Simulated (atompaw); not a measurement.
## Building the PAW (atompaw) potential for indium (PBE, scalar-relativistic).

The input file (atompaw 4.2.0.5):

```
In 49
GGA-PBE scalarrelativistic loggrid 1500 logderivrange -3 5 201
5 5 4 0 0 0
5 1 1
0 0 0
c
c
c
c
v
c
c
c
v
c
v
2
3.00 2.50 2.70 1.90
y
0.1
n
y
4.3
n
y
3.2
n
custom polynom gramschmidtortho gaussian
3 0 troulliermartins
2.05
2.05
3.00
3.00
1.65
1.65
PWSCFOUT
UPFDX 0.0125d0 UPFXMIN -7.d0 UPFZMESH 49.d0
END
```

Command:

```bash
atompaw < In.input > In.log
```

The program printed (summary file):

```
[... start of the log left out ...]
   Valence                  :     -410.57957553071276

 PAW parameters:
       lmax =            2
         rc =    3.0004450390628121
        irc =         1122
   rc_shape =    2.5001439105240144
    rc_vloc =    2.7034406379508469
    rc_core =    1.9099336311395436
   Vloc: Norm-conserving Troullier-Martins with l= 3;e=   0.0000E+00
   Projector type: polynomial pseudization + Gram-Schmidt ortho.
   Gaussian compensation charge shape with gausstol =   1.0000E-04

 Number of basis functions     6
 No.   n  nodes  l      Energy         Cp coeff         Occ
  1    5    4    0   -0.6035299E+00  0.1000000E+01  0.2000000E+01
  2  999    5    0    0.1000000E+00  0.2131640E-02  0.0000000E+00
  3    5    3    1   -0.1851219E+00  0.1000000E+01  0.1000000E+01
  4  999    4    1    0.4300000E+01  0.1244233E+00  0.0000000E+00
  5    4    1    2   -0.1368784E+01  0.1000000E+01  0.1000000E+02
  6  999    2    2    0.3200000E+01 -0.1511142E+01  0.0000000E+00

 Eigenvalues of overlap operator (in the basis of projectors):
    1       -5.11012625E-01
    2        9.67504599E-02
    3        1.71617093E-01
    4        3.16821958E-01
    5        4.51986029E+00
    6        8.71335333E+00

The overlap operator has at least one negative eigenvalue!
It might be not positive definite...
Program is stopping.
This probably means that your projectors are too similar
or that your PAW basis is incomplete.
Advice: try to change your input parameters (f.i. : reference energies).
```

The run stopped because the overlap operator built from these waves and projectors is not positive definite.

The run took about 5.9 s on one core of a shared server CPU.
